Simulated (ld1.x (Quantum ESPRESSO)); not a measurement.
**Pseudopotential generation for Ac: PAW, PBEsol, fully relativistic.**

- Element: Ac (Z = 89)
- Generator: ld1.x (Quantum ESPRESSO) 7.5
- Type: PAW
- Functional: PBEsol
- Relativity: fully relativistic
- Frozen core: [Xe] 4f14 5d10 6s2
- Valence charge: 9
- Reference configuration: 5f0 6p6 6d0 7s0 7p0 (charge +3)
- Partial waves: 7s (bound, empty): rcut 2.30, rcutus 2.75 bohr; 7s channel at -0.1 Ry: rcut 2.30, rcutus 2.75 bohr; 6p (bound): rcut 2.55, rcutus 3.50 bohr; 7p (bound, empty): rcut 2.55, rcutus 3.50 bohr; 6d (bound, empty): rcut 2.90, rcutus 3.80 bohr; 6d channel at -0.95 Ry: rcut 2.90, rcutus 3.80 bohr; 5f (bound, empty): rcut 2.20, rcutus 2.50 bohr; 5f channel at -1.15 Ry: rcut 2.20, rcutus 2.50 bohr
- Local potential: all-electron potential smoothed inside 3.05 bohr (lloc = -1)
- Core correction: a·sin(br)/r model core inside 1.20 bohr
- Augmentation charge: BESSEL, radius 2.30 bohr

Open shells are filled in proportion to 2j + 1 (rel_dist='average').

Poles of the logarithmic derivatives, all-electron (AE) and pseudo (PS). p1/2: poles at -3.4, -0.1, 4.1 (AE) and -3.4, -0.2, 2.5 (PS) Ry. p3/2: poles at -2.9, 0.3, 4.7 (AE) and -2.9, 0.1, 2.6 (PS) Ry. d3/2: poles at -1.4, 1.7 (AE) and -5.0, -1.4, 1.6 (PS) Ry. d5/2: poles at -1.3, 1.8 (AE) and -1.3, 1.9 (PS) Ry. f5/2: poles at -1.5, 0.7, 4.2 (AE) and -1.5, 0.7, 4.4 (PS) Ry. f7/2: poles at -1.5, 0.7, 4.2 (AE) and -1.5, 0.7, 4.5 (PS) Ry. Test radius 4.08 bohr.

- Configuration tests: test run stopped at test 5 of 7 (negative rho), 3 before it not solved; not counted: 5f0 6p6 6d1 7s2 7p0 (solver errors, printed error -23.5 eV); 5f0 6p6 6d1 7s1 7p0 (solver errors, printed error -2.5 eV); 5f1 6p6 6d0 7s1 7p0 (solver errors, printed error -2.5 eV)

The ghost test of this file was not conclusive.

Timing: the run behind this took 4 s (wall time) on one thread (processor not recorded).
